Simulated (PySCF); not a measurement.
The same groups moved round the core (butadiene amino+boryl). Isolated molecules, 0 K electronic values unless said otherwise. One relaxed conformer stands for each flexible species; it need not be the lowest. Strings in code marks are SMILES.

All values below come from B3LYP-D3(BJ)/def2-TZVP // PBE0-D4/def2-TZVP (PySCF). B3LYP has the VWN-RPA correlation part, as in Gaussian. Delta-SCF ions had no search for a lower state. Excitations are Tamm–Dancoff values on a coarser integration grid. The basis has no diffuse functions, so Rydberg states are missing or too high.

```json
[
 {"species": "`NC(=C)C(B)=C`", "vertical ionisation energy (Delta-SCF) (eV)": "8.11", "S1 oscillator strength": "0.047", "T1 excitation (TDA) (eV)": "2.44", "HOMO (eV)": "-5.96", "S1 excitation (TDA) (eV)": "3.24"},
 {"species": "`C=C/C(B)=C/N`", "vertical ionisation energy (Delta-SCF) (eV)": "7.61", "S1 oscillator strength": "0.088", "T1 excitation (TDA) (eV)": "2.41", "HOMO (eV)": "-5.58", "S1 excitation (TDA) (eV)": "3.68"},
 {"species": "`C(=C)/C=C(\\B)N`", "vertical ionisation energy (Delta-SCF) (eV)": "7.61", "S1 oscillator strength": "0.277", "T1 excitation (TDA) (eV)": "1.68", "HOMO (eV)": "-5.59", "S1 excitation (TDA) (eV)": "3.41"},
 {"species": "`B/C=C(\\N)C=C`", "vertical ionisation energy (Delta-SCF) (eV)": "8.38", "S1 oscillator strength": "0.425", "T1 excitation (TDA) (eV)": "2.49", "HOMO (eV)": "-6.31", "S1 excitation (TDA) (eV)": "4.23"},
 {"species": "`C(=C/N)/C=C/B`", "vertical ionisation energy (Delta-SCF) (eV)": "7.83", "S1 oscillator strength": "0.950", "T1 excitation (TDA) (eV)": "2.32", "HOMO (eV)": "-5.84", "S1 excitation (TDA) (eV)": "4.37"},
 {"species": "`B/C=C\\C=C/N`", "vertical ionisation energy (Delta-SCF) (eV)": "7.78", "S1 oscillator strength": "0.616", "T1 excitation (TDA) (eV)": "2.21", "HOMO (eV)": "-5.77", "S1 excitation (TDA) (eV)": "4.01"}
]
```
